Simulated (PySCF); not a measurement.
Species: C2H5N3Pb.
Structure used (PBE0-D3(BJ)/def2-SVP), in Å, numbered top down from 1:
```xyz
11
C2H5N3Pb angstrom
Pb     2.1959    0.2084   -0.0436
N      0.0092    0.1512    0.1207
C     -0.8864    0.4948    1.0770
C     -2.1100    0.1853    0.5220
N     -1.8982   -0.3201   -0.7174
N     -0.6264   -0.3372   -0.9489
H      2.6704    0.7406    1.5580
H      2.5957   -1.4427   -0.4313
H      2.4697    1.3790   -1.3081
H     -0.5977    0.9155    2.0370
H     -3.1105    0.2954    0.9349
```

Theory: PBE0-D3(BJ)/def2-SVP geometry optimisation, gas phase, def2 core potentials past Kr in PySCF.

**Question.** Which atoms are bound to Pb1, and at what distances?

**Answer.** 4 atoms: H8 1.742 Å, H9 1.745 Å, H7 1.753 Å, N2 2.194 Å. The nearest atom not counted as bound is N6, at 3.01 Å.

**Question.** List the angles at Pb1.

**Answer.** 
| angle | degrees | distance of the outer atoms (Å) |
| --- | --- | --- |
| H8–Pb1–H9 | 116.0 | 2.96 |
| H7–Pb1–H8 | 115.4 | 2.95 |
| H7–Pb1–H9 | 114.6 | 2.94 |
| N2–Pb1–H9 | 103.2 | 3.10 |
| N2–Pb1–H8 | 102.7 | 3.09 |
| N2–Pb1–H7 | 102.1 | 3.08 |

**Question.** What is the shape at Pb1?

**Answer.** Distorted tetrahedral: angles from 102.1° to 116.0°; τ4 = (360° − α − β)/141° = 0.91 with α and β the two widest (0 for a square, 1 for a tetrahedron).

**Question.** What are the other bond lengths?

**Answer.** N2–C3 1.354 Å; C3–C4 1.379 Å; C4–N5 1.355 Å; N5–N6 1.293 Å; N2–N6 1.337 Å; C3–H10 1.087 Å; C4–H11 1.088 Å.

**Question.** Give some angles away from the centre.

**Answer.** Pb1–N2–C3 134.9°, Pb1–N2–N6 115.1°, C3–N2–N6 110.1°, N2–C3–C4 104.2°, C3–C4–N5 108.2°, C4–N5–N6 108.8°, N2–N6–N5 108.6°.

**Question.** What are the rotational constants (commonest isotopes, rigid rotor)?

**Answer.** A = 8650, B = 822.8, C = 761.3 MHz: a near-prolate asymmetric top.

Point group: near Cs, missed by 0.19 Å at most; the miss may be what the optimiser left on a soft mode. Charge 0, singlet. PBE0-D3(BJ)/def2-SVP frequencies: not computed here.

Run time: the PBE0-D3(BJ)/def2-SVP geometry optimisation behind this (11 atoms in its input) took 73 s of wall time on one thread of AMD EPYC 9R14, with a peak memory of 0.52 GiB. The host was shared with other jobs.
